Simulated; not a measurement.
Fl, configuration [Rn] 5f13 6d9 7s2 7p4 (a chosen configuration; the ground configuration is not known). Calculated with a radial shooting solver on a logarithmic mesh with Libxc functionals: Dirac Kohn-Sham, PBE, spin-unpolarised, spherical densities, finite nucleus; open shells fill j = l - 1/2 first; Fermi nuclear charge, rms radius 6.1 fm (estimated from 0.836 A^(1/3) + 0.57 fm).

Normalised radial functions P(r) = r R(r) (large component), r in bohr:

r            6p3/2    6d3/2
0.0005166   0.0011   0.0000
0.0006063   0.0015   0.0000
0.0007172   0.0020   0.0001
0.0008416   0.0026   0.0001
0.0009876   0.0035   0.0001
0.001159    0.0046   0.0002
0.001371    0.0062   0.0002
0.001609    0.0082   0.0003
0.001888    0.0108   0.0004
0.002216    0.0141   0.0006
0.0026      0.0185   0.0009
0.003076    0.0244   0.0013
0.003609    0.0316   0.0018
0.004236    0.0407   0.0025
0.004971    0.0520   0.0036
0.00588     0.0668   0.0051
0.0069      0.0839   0.0073
0.008097    0.1042   0.0104
0.009502    0.1275   0.0147
0.01115     0.1534   0.0208
0.01319     0.1821   0.0297
0.01548     0.2087   0.0413
0.01817     0.2314   0.0568
0.02132     0.2456   0.0770
0.02522     0.2451   0.1038
0.02959     0.2235   0.1349
0.03473     0.1755   0.1702
0.04075     0.0983   0.2069
0.04782    -0.0054   0.2400
0.05657    -0.1306   0.2623
0.06639    -0.2431   0.2610
0.07791    -0.3184   0.2270
0.09143    -0.3239   0.1524
0.1082     -0.2302   0.0308
0.1269     -0.0498  -0.1118
0.1489      0.1776  -0.2500
0.1748      0.3752  -0.3414
0.2051      0.4529  -0.3432
0.2426      0.3380  -0.2229
0.2847      0.0515  -0.0064
0.3341     -0.3077   0.2491
0.3921     -0.5822   0.4528
0.4638     -0.6210   0.5141
0.5443     -0.3658   0.3798
0.6388      0.0984   0.0811
0.7496      0.6064  -0.2991
0.8797      0.9874  -0.6547
1.041       1.1417  -0.9057
1.221       1.0565  -0.9856
1.433       0.8257  -0.9216
1.682       0.5535  -0.7611
1.989       0.3093  -0.5523
2.334       0.1516  -0.3648
2.74        0.0629  -0.2162
3.215       0.0217  -0.1143
3.773       0.0061  -0.0533
4.463       0.0012  -0.0205
5.237       0.0002  -0.0070
6.146       0.0000  -0.0020
7.212       0.0000  -0.0004
8.532       0.0000  -0.0001
10.01       0.0000  0.0000
11.75       0.0000  0.0000

6p3/2: eigenvalue -75.902 eV, 4 radial nodes at r = 0.0475, 0.132, 0.291, 0.619 bohr, <r> = 1.14 bohr, 90 % of the charge inside 1.62 bohr. 6d3/2: eigenvalue -26.378 eV, 3 radial nodes at r = 0.112, 0.286, 0.662 bohr, <r> = 1.41 bohr, 90 % of the charge inside 2.07 bohr.

Run time: the calculation behind this took 0.28 s of wall time on one thread (processor not recorded).
